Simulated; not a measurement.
Input:

Input:
```yaml
crystal:
  periodic: [false, false, false]
  atoms:
    - {symbol: C, position_ang: [2.32789572, -0.42765613, -0.50848369]}
    - {symbol: C, position_ang: [1.50607480, -0.30299822, 0.77295281]}
    - {symbol: C, position_ang: [0.19692976, -0.06002438, 0.95542187]}
    - {symbol: C, position_ang: [-0.70239563, 0.13849557, -0.24261442]}
    - {symbol: C, position_ang: [-1.33982300, 1.53421192, -0.18457204]}
    - {symbol: C, position_ang: [-1.80533704, -0.92978637, -0.24342187]}
    - {symbol: H, position_ang: [1.72514454, -0.29226280, -1.40941714]}
    - {symbol: H, position_ang: [3.14023290, 0.31402311, -0.54759742]}
    - {symbol: H, position_ang: [2.81417479, -1.41182524, -0.58881737]}
    - {symbol: H, position_ang: [2.14075191, -0.44408932, 1.65990710]}
    - {symbol: H, position_ang: [-0.20669138, 0.06859332, -1.23698037]}
    - {symbol: H, position_ang: [-2.04667090, 1.69708957, -1.01031540]}
    - {symbol: H, position_ang: [-1.86520111, 1.65573899, 0.76757979]}
    - {symbol: H, position_ang: [-0.56929943, 2.30820063, -0.23295857]}
    - {symbol: H, position_ang: [-2.51569032, -0.78546298, -1.06960837]}
    - {symbol: H, position_ang: [-1.36969137, -1.92832971, -0.33414333]}
    - {symbol: H, position_ang: [-2.34712728, -0.89512989, 0.70665516]}
basis:
  gaussian:
    orbitals: def2-TZVPD
hamiltonian:
  xc: {name: B2GP-PLYP}
total_charge: -1
magnetization: {spin_polarized: false}
correlation: {electrons: outside_noble_gas}
```

Task: Predict the final energy.

Result: -234.98453 Eh (B2GP-PLYP/def2-TZVPD). The basis has 321 functions.

It need not be the lowest isomer of its formula. Whether it binds its extra electron was not tested at this geometry.
